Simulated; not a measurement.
Values are calculated unless marked as measured or tabulated.
Exchange-correlation energy per electron (eV) across the periodic table, ions of charge +4 in their NIST ground configurations, period by period with the f blocks last; some elements are not shown. Code: a radial shooting solver on a logarithmic mesh with Libxc functionals. Model: scalar-relativistic Kohn-Sham, LDA (Slater exchange, Perdew-Wang correlation), spin-polarised, spherical densities, finite nucleus; open shells are filled with parallel spins first (spin-orbit coupling, left out, can overturn this in heavy ions); Fermi nuclear charge, rms radius of each element as measured or else 0.836 A^(1/3) + 0.57 fm.

C -43.23  N -38.49  O -37.30  F -38.36  Ne -40.48
Mg -44.94  Al -47.31  Si -50.11  P -50.65  S -51.35  Cl -52.25  Ar -53.34
K -54.60  Ca -55.68  Sc -56.92  Ti -58.29  V -59.57  Cr -60.94  Mn -62.40  Fe -63.94  Co -65.55  Ni -66.93  Cu -68.39  Zn -69.92  Ga -71.52  Ge -73.18  As -74.30  Se -75.41  Br -76.51  Kr -77.64
Rb -78.80  Sr -79.88  Zr -82.16  Nb -83.22  Mo -84.32  Tc -85.45  Ru -86.60  Rh -87.79  Pd -88.89  Ag -90.03  Cd -91.19  In -92.38  Sn -93.60  Sb -94.58  Te -95.55  I -96.50  Xe -97.47
Cs -98.46  Ba -99.40  Lu -117.7  Hf -119.0  Ta -120.1  W -121.3  Re -122.4  Os -123.6  Ir -124.7  Pt -125.9  Au -127.0  Hg -128.1  Tl -129.3  Pb -130.5  Bi -131.5  Po -132.6  At -133.6  Rn -134.7
Fr -135.8  Ra -136.8  Lr -154.7  Rf -156.0  Db -157.3  Sg -158.5  Bh -159.7  Hs -161.0
La -100.4  Ce -101.3  Pr -102.5  Nd -103.7  Pm -104.9  Sm -106.2  Eu -107.4  Gd -108.7  Tb -110.0  Dy -111.2  Ho -112.5  Er -113.7  Tm -115.0  Yb -116.3
Ac -137.9  Th -138.9  Pa -140.0  U -141.2  Np -142.4  Pu -143.5  Am -144.7  Cm -146.0  Bk -147.2  Cf -148.4  Es -149.6  Fm -150.9  Md -152.1  No -153.4

Run times: 101 timed runs behind this took 0.06 to 5.2 s of wall time each (median 0.29 s), on one thread (processor not recorded).
